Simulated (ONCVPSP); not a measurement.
# What one change does to a pseudopotential (protactinium, ONCV)

Pa, optimised norm-conserving Vanderbilt (ONCV), made with ONCVPSP 4.0.1 (LDA (Perdew-Zunger), scalar-relativistic). Core [Xe] 4f14 5d10, reference 5f2 6s2 6p6 6d1 7s2. Waves: 6s+7s: rc 2.25 bohr, ncon 4, nbas 7, qcut 5.2 1/bohr, 3 projectors, debl 2.8 Ha; 6p: rc 2.75 bohr, ncon 3, nbas 8, qcut 5.5 1/bohr, 3 projectors, debl 2.8 Ha; 6d: rc 3.00 bohr, ncon 3, nbas 7, qcut 3.5 1/bohr, 2 projectors, debl 0.5 Ha; 5f: rc 2.00 bohr, ncon 5, nbas 9, qcut 9.9 1/bohr, 2 projectors, debl 3.3 Ha. Local part: polynomial inside 1.85 bohr (lpopt 5, dvloc0 2 Ha). Core correction: none.

Change: p: rc 4.02. In the p channel the program set the typed energies aside and used -0.828, 0.050, 2.850 Ha.

Cutoffs: the cutoffs (Ha) at which the residual kinetic energy of the hardest occupied pseudo-wave falls to 1 and 0.1 mHa per electron; they do not see the model core or the augmentation charge, which bear on the density cutoff. Errors are all-electron minus pseudo energies relative to the spin-unpolarised reference configuration.

Problem. Predict the effect on cutoff, ghosts and configuration errors.

Solution. The potential gets neither clearly harder nor softer (35 Ha and 39 Ha → 35 Ha and 39 Ha); the f channel sets the loose cutoff, while the largest relative change is in p, which becomes softer; the errors of the 3 common tests hardly move; neither file shows a bound ghost.

| quantity | base | changed |
| --- | --- | --- |
| cutoff, loose | 35 Ha | 35 Ha |
| cutoff, tight | 39 Ha | 39 Ha |
| loose cutoff by channel | s 10 Ha, p 7.6 Ha, d 4.3 Ha, f 35 Ha | s 10 Ha, p 4.5 Ha, d 4.3 Ha, f 35 Ha |
| bound ghosts | none | none |
| GHOST(+) flags under 300 eV | s at 219.6 eV | p at 68.4 eV, s at 219.6 eV |
| tests with a reliable result | 3 of 4 | 3 of 4 |
| error for 5f2 6s2 6p6 6d1 7s1, meV [ΔE 6.81 eV] | -3.5 | -3.6 |
| error for 5f2 6s2 6p6 6d1 7s0, meV [ΔE 18.92 eV] | -9.3 | -9.9 |
| error for 5f2 6s2 6p6 6d0 7s2, meV [ΔE 5.55 eV] | -4.4 | -4.3 |
| s: phases at 2.29 bohr within 0.05 rad from the reference energy up to (Ha; the scan ends near 5) | to the end of the scan | to the end of the scan |
| d: phases at 3.05 bohr within 0.05 rad from the reference energy up to (Ha; the scan ends near 5) | 1.5 | 1.5 |
| f: phases at 2.03 bohr within 0.05 rad from the reference energy up to (Ha; the scan ends near 5) | to the end of the scan | to the end of the scan |

Timing: of two timed runs behind this, the shorter took 6.3 s of wall time and the longer 7.1 s, on one thread (processor not recorded).
